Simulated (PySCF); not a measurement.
Isomers of [C8H6NO2Os]+ (charge +1 and singlet state), from PySCF 2.14.0, PBE0-D3(BJ)/def2-SVP geometry optimisation, gas phase, def2 core potentials past Kr. One conformer each, no zero-point energy, no frequencies.

**Question.** Which is lower in electronic energy at this level?
A. [OsCp(CO)2(NCH)]+, `C#[N]->[Os+2]1234(<-[C-]#[O+])(<-[C-]#[O+])<-[cH]5[cH]->1[cH]->2[cH-]->3[cH]->45`: A = 977.8, B = 750.7, C = 745.1 MHz, dipole 4.76 D
B. `[NH+]#[C-]->[Os+2]1234(<-[C-]#[O+])(<-[C-]#[O+])<-[cH]5[cH]->1[cH]->2[cH-]->3[cH]->45` ([OsCp(CO)2(CNH)]+): A = 976.7, B = 740.9, C = 738.4 MHz, dipole 4.15 D

**Answer.** B. That is `[NH+]#[C-]->[Os+2]1234(<-[C-]#[O+])(<-[C-]#[O+])<-[cH]5[cH]->1[cH]->2[cH-]->3[cH]->45` ([OsCp(CO)2(CNH)]+), 13.0 kcal/mol below the other.

```
                                                                               SMILES  mapped SMILES      E (Eh)  relative (kcal/mol)  relative (kJ/mol)  dipole about centre of mass (D)
[NH+]#[C-]->[Os+2]1234(<-[C-]#[O+])(<-[C-]#[O+])<-[cH]5[cH]->1[cH]->2[cH-]->3[cH]->45              –  -603.26288                  0.0                0.0                             4.15
     C#[N]->[Os+2]1234(<-[C-]#[O+])(<-[C-]#[O+])<-[cH]5[cH]->1[cH]->2[cH-]->3[cH]->45              –  -603.24211                 13.0               54.5                             4.76
```

Two timed runs behind this (PBE0-D3(BJ)/def2-SVP geometry optimisation; inputs of 18 atoms) took 11 min of wall time each, on one thread of Arm Neoverse N1 or Arm Neoverse V1. The hosts were shared with other jobs.
